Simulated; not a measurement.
Consider the ligand exchange at the Si–C bond: `N#C[SiH2]Cl` + `O[SiH2]S` → `O[SiH2]S[SiH2]Cl` + `C#N`.

Gas-phase electronic energies from the program, PBE0-D4/def2-TZVP geometries. CCSD(T)/CBS is the MP2 limit (def2-TZVPP, def2-QZVPP) plus CCSD(T) − MP2 in def2-TZVPP, frozen cores. This one scheme is used for every species. DFT in def2-TZVPP. Each species was taken in one conformer, which may not be the lowest.

```
       level  ΔE (kJ/mol)
     ωB97X-V        -35.2
HF/CBS(def2)        -20.0
```

(1) What does CCSD(T)/CBS give? (Best estimate.)

Largest T1 diagnostic among the species: 0.014.

Results:

(1) Computed: -37.3 kJ/mol. The listed levels differ from it by 2.1, 17.3 kJ/mol.

The D4 term adds −13.2 kJ/mol with B3LYP and −7.3 kJ/mol with PBE0; it sums over pairs of atoms, weighted by their polarisabilities, and B3LYP, whose exchange is more repulsive, gets the larger term. In def2-TZVPP, CCSD(T) changes the Hartree–Fock value by −11.6 kJ/mol (the triples alone add −2.5 kJ/mol) and MP2 changes it by −16.1 kJ/mol.

B3LYP here is the variant with VWN-RPA as its local correlation; programs differ in this.

CCSD(T)/CBS has its own doubt, a few kJ/mol and more with outer-core shells, so smaller differences from it don't rank the levels.

Wall-clock times of runs on species here (3 to 10 atoms): PBE0-D4/def2-TZVPP single point (4 runs), 0.3 to 6.5 s each; PBE0-D4/def2-TZVP vibrational analysis (3 runs), 3.6 s to 1.9 min each. They ran on 2 threads of AMD EPYC 7571 or AMD EPYC 7R13 (where recorded). Some hosts were shared, so the times are rough. The program was a development build.
